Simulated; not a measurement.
Species: Am83+. Configuration: [Ne] 3s2 (the NIST ground configuration).

All-electron calculation, scalar-relativistic Kohn-Sham, PBE, spin-unpolarised, spherical densities, point nucleus. Program: a radial shooting solver on a logarithmic mesh with Libxc functionals.

Energy parts (eV):
| part | energy |
|---|---|
| total | -557594.20 |
| kinetic | 708958.27 |
| electron-nucleus | -1296558.57 |
| Hartree | 35552.35 |
| exchange-correlation | -5546.25 |

Orbitals (lengths in bohr, moments of r in powers of bohr; r(90%) holds 90 % of the orbital's charge):
1s: occ. 2; eigenvalue (eV) -134146.1; <r^4> 1.633e-07; r(90%) 0.0241
2s: occ. 2; eigenvalue (eV) -31855.69; <r^4> 0.00002086; r(90%) 0.0842
2p: occ. 6; eigenvalue (eV) -27609.26; <r^4> 0.00001921; r(90%) 0.0825
3s: occ. 2; eigenvalue (eV) -12993.11; <r^4> 0.0005667; r(90%) 0.191

The highest occupied level is 3s at -12993.1 eV. For comparison, the ionisation energy in NIST's Atomic Spectra Database is 13000 eV (theoretical). In exact Kohn-Sham theory the highest level is minus the ionisation energy; the functional's error, spin-orbit coupling or QED terms that a run lacks, the filling of open shells and the uncertainty of a tabulated value can all part the two. Summed over all electrons, <r^2> = 0.06535 bohr^2, which gives a Langevin (diamagnetic) susceptibility term of -0.0518 x 10^-6 cm^3/mol. The density falls to 0.001 e/bohr^3 at r = 0.39 bohr.

Beside tabulated values, note that scalar-relativistic runs lack spin-orbit coupling.

The calculation behind this needed 0.1 s on one thread (processor not recorded).
